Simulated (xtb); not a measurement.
H₂Sb, charge +1, singlet, from a rough starting geometry (a state made from the parent by changing its charge); GFN2-xTB (xtb 6.7.1).

The xtb input:
```
$ xtb mol.xyz --gfn 2 --chrg 1 --opt vtight --json

# file mol.xyz
3

Sb     0.03992779     0.81713088     0.01745754
H     -1.16302377    -0.32939436    -0.01512345
H      1.17508471    -0.36706510    -0.05807444
```

Output, abridged:

```
   ID    Z sym.   atoms
    1   51 Sb     1
    2    1 H      2, 3

           -------------------------------------------------
          |                Calculation Setup                |
           -------------------------------------------------

           -------------------------------------------------
          |                 G F N 2 - x T B                 |
           -------------------------------------------------

          ...................................................
          :                      SETUP                      :
          :.................................................:
          :  # basis functions                  12          :
          :  # atomic orbitals                  11          :
          :  # shells                            5          :
          :  # electrons                         6          :
          :  max. iterations                   250          :
          :  Hamiltonian                  GFN2-xTB          :
          :  restarted?                      false          :
          :  GBSA solvation                  false          :
          :  PC potential                    false          :
          :  electronic temp.          300.0000000     K    :
          :  accuracy                    1.0000000          :
          :  -> integral cutoff          0.2500000E+02      :
          :  -> integral neglect         0.1000000E-07      :
          :  -> SCF convergence          0.1000000E-05 Eh   :
          :  -> wf. convergence          0.1000000E-03 e    :
          :  Broyden damping             0.4000000          :
          :  net charge                          1          :
          :  unpaired electrons                  0          :
          ...................................................

 iter      E             dE          RMSdq      gap      omega  full diag
   1     -2.7376865 -0.273769E+01  0.321E+01    1.59       0.0  T
   2     -2.7446801 -0.699362E-02  0.180E+01    2.01       1.0  T
   3     -2.7446517  0.283917E-04  0.276E+00    2.05       1.0  T
   4     -2.7449879 -0.336166E-03  0.251E-01    2.13       1.0  T
   5     -2.7449858  0.210976E-05  0.623E-02    2.14       1.0  T
   6     -2.7449889 -0.316418E-05  0.498E-03    2.13      11.6  T
   7     -2.7449889 -0.540078E-08  0.438E-03    2.13      13.2  T
   8     -2.7449889 -0.487955E-08  0.629E-04    2.13      91.7  T
   9     -2.7449889 -0.670219E-11  0.263E-05    2.13    2196.3  T

[...]
         :: total energy              -2.735830572377 Eh    ::
 * total energy  :    -2.7358306 Eh     change       -0.1834088E-12 Eh
 * total energy  :    -2.7372296 Eh     change       -0.1399047E-02 Eh
 * total energy  :    -2.7370338 Eh     change        0.1958488E-03 Eh
 * total energy  :    -2.7372179 Eh     change       -0.1841284E-03 Eh
 * total energy  :    -2.7372351 Eh     change       -0.1723894E-04 Eh
 * total energy  :    -2.7372427 Eh     change       -0.7531346E-05 Eh
 * total energy  :    -2.7372427 Eh     change       -0.9669687E-09 Eh
   *** GEOMETRY OPTIMIZATION CONVERGED AFTER 7 ITERATIONS ***
         :: total energy              -2.737242670137 Eh    ::
[...]
         6                         -0.3998797             -10.8813
         7                         -0.3319705              -9.0334
         8                         -0.3048844              -8.2963
         9                         -0.2990038              -8.1363
        10                          0.0213036               0.5797
        11                          0.2568943               6.9904
      -------------------------------------------------------------
                  HL-Gap            0.0764504 Eh            2.0803 eV
             Fermi-level           -0.6389522 Eh          -17.3868 eV

     #   Z          covCN         q      C6AA      α(0)
     1  51 Sb       1.873     0.695   371.210    37.727
     2   1 H        0.937     0.152     1.375     1.833
     3   1 H        0.937     0.152     1.375     1.833

 Mol. C6AA /au·bohr⁶  :        465.437238
 Mol. C8AA /au·bohr⁸  :      43097.919524
 Mol. α(0) /au        :         41.393657

Wiberg/Mayer (AO) data.
largest (>0.10) Wiberg bond orders for each atom

 ---------------------------------------------------------------------------
     #   Z sym  total        # sym  WBO       # sym  WBO       # sym  WBO
 ---------------------------------------------------------------------------
     1  51 Sb   1.897 --     3 H    0.949     2 H    0.949
     2   1 H    0.977 --     1 Sb   0.949
     3   1 H    0.977 --     1 Sb   0.949
 ---------------------------------------------------------------------------

Topologies differ in total number of bonds
Writing topology from bond orders to xtbtopo.mol

molecular dipole:
                 x           y           z       tot (Debye)
 q only:        0.049       0.905       0.003
   full:        0.057       1.277       0.021       3.251
molecular quadrupole (traceless):
                xx          xy          yy          xz          yz          zz
 q only:        0.617       0.055       1.138      -0.042       0.083      -1.756
  q+dip:        0.227       0.113       2.748      -0.055       0.194      -2.975
   full:       -1.029       0.075      -0.199       0.040      -0.142       1.228

optimized geometry written to: xtbopt.xyz

           -------------------------------------------------
          | TOTAL ENERGY               -2.737242670137 Eh   |
          | GRADIENT NORM               0.000001908995 Eh/α |
          | HOMO-LUMO GAP               2.080322060836 eV   |
           -------------------------------------------------
```
